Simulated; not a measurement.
Reaction (ligand exchange at a Ga–C bond): `C=CC#[C][GaH2]` + `[SiH3][SeH]` → `[SiH3][Se][GaH2]` + `C#CC=C`

Isolated molecules relaxed with PBE0-D4/def2-TZVP; ΔE leaves out vibrations. CCSD(T)/CBS is the MP2 limit (def2-TZVPP, def2-QZVPP) plus CCSD(T) − MP2 in def2-TZVPP, frozen cores. DFT in def2-TZVPP. For Ga, Se outer-core shells are correlated without core-valence functions, which leaves a few kJ/mol of doubt a bond. Scalar relativity is left out up to krypton.

| level | ΔE (kcal/mol) |
| --- | --- |
| LDA (SPW92) | -18.3 |
| revPBE-D4 | -17.7 |
| MP2/def2-QZVPP | -18.0 |
| MP2/CBS(def2) | -18.6 |

(1) What does CCSD(T)/CBS give? (Best estimate.)

(2) What do rigid-rotor, harmonic-oscillator terms from PBE0-D4/def2-TZVP frequencies (298.15 K, 1 bar) make of the CCSD(T)/CBS value? (Estimate.)

Largest T1 diagnostic among the species: 0.013.

Answers

(1) The calculation gave: -18.2 kcal/mol. The listed levels differ from it by -0.1, 0.5, 0.2, -0.4 kcal/mol.

(2) Computed: ΔZPE = +1.8 kcal/mol, ΔH = -16.6 kcal/mol, ΔS = -13 J/(mol·K), ΔG = -15.7 kcal/mol. Modes under 50 cm⁻¹ make the entropy rough.

Leaving LDA and LC-ωPBE aside and taking each functional with its dispersion term where it has one, the values, not all of them listed here, spread over 2.6 kcal/mol, from BHLYP-D4 to B97M-V. At CCSD(T), def2-SVP lies +1.7 kcal/mol from the extrapolated value and def2-TZVPP +1.4 kcal/mol. The D4 term adds −1.1 kcal/mol with B3LYP and −0.6 kcal/mol with PBE0; it sums over pairs of atoms, weighted by their polarisabilities, and B3LYP, whose exchange is more repulsive, gets the larger term.

CCSD(T)/CBS has its own doubt, a few kJ/mol and more with outer-core shells, so smaller differences from it don't rank the levels.

B3LYP here is the variant with VWN-RPA as its local correlation; programs differ in this.

Wall times of runs on species here (6 to 10 atoms): revPBE-D4/def2-TZVPP single point (4 runs), 0.75 to 1.7 s each; PBE0-D4/def2-TZVPP single point (4 runs), 0.9 to 2.6 s each; MP2/def2-QZVPP single point (4 runs), 7.5 to 18 s each; PBE0-D4/def2-TZVP vibrational analysis (4 runs), 33 s to 1.8 min each. They ran on 2 to 4 threads of various Arm Neoverse and Intel Xeon processors (where recorded). Some hosts were shared with other jobs. The program was a development build.
